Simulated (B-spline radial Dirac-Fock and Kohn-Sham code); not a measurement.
# The free meitnerium atom: differential elastic cross section for electrons at 1.32 keV

Calculated with a radial atomic solver, using relativistic (Dirac) partial waves in the static field of the Dirac-Fock atom with Furness-McCarthy exchange, without polarisation or absorption potentials.

```
θ (°)  dσ/dΩ (a₀²/sr)  Sherman function
    0             177             0.000
   10            17.8             0.004
   20            2.43            -0.014
   30           0.772            -0.057
   40           0.428             0.064
   50           0.325             0.174
   60           0.141             0.107
   70          0.0493            -0.562
   80           0.162            -0.107
   90           0.238             0.091
  100           0.110             0.282
  110         0.00621            -0.613
  120           0.139            -0.310
  130           0.294            -0.165
  140           0.182            -0.136
  150         0.00502            -0.618
  160           0.227             0.007
  170           0.812            -0.001
  180            1.14             0.000
```

The total elastic cross section is 10.3 a₀², the first transport cross section 2.33 a₀² and the second, weighted with (3/2) sin²θ, 2.42 a₀². The mean deflection is ⟨1 − cos θ⟩ = 0.227, and 10 % of the collisions scatter beyond 90°.

On this grid of angles the cross section has minima near 70°, 110°, 150°, from interference among the few low partial waves with large phase shifts.

Phase shifts modulo π (rad) for κ = −1 to −5: 0.049, 0.695, -1.458, -0.472, 0.692.
